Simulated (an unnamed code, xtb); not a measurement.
System: sum formula GaClF₂ (charge 0, singlet). SMILES: [F][Ga]([F])[Cl]

Atoms: F1, Ga2, F3, Cl4. Bonds: F1-Ga2, Ga2-F3, Ga2-Cl4.

Optimised bond lengths (Å) and angles (degrees) at several levels: GFN1-xTB with xtb; HF/def2-TZVP with the unnamed code; r2SCAN/def2-TZVP with the unnamed code; wB97X-V/def2-TZVP with the unnamed code; MP2/def2-TZVP with the unnamed code (frozen core of 21 orbitals, which includes the Ga 3d shell; only the 12 valence orbitals are correlated).

| coordinate | GFN1-xTB | HF/def2-TZVP | r2SCAN/def2-TZVP | wB97X-V/def2-TZVP | MP2/def2-TZVP |
|---|---|---|---|---|---|
| F1-Ga2 | 1.684 | 1.711 | 1.729 | 1.731 | ___ |
| Ga2-F3 | 1.684 | 1.711 | 1.729 | 1.731 | ___ |
| Ga2-Cl4 | 2.075 | 2.105 | 2.095 | 2.093 | ___ |
| F1-Ga2-F3 | 115.6 | 116.7 | 116.5 | 116.6 | ___ |
| F1-Ga2-Cl4 | 122.2 | 121.6 | 121.8 | 121.7 | ___ |

Task: Some entries are withheld; supply them.

Result: 
- F1-Ga2, MP2/def2-TZVP: 1.741
- Ga2-F3, MP2/def2-TZVP: 1.741
- Ga2-Cl4, MP2/def2-TZVP: 2.115
- F1-Ga2-F3, MP2/def2-TZVP: 117.3
- F1-Ga2-Cl4, MP2/def2-TZVP: 121.4
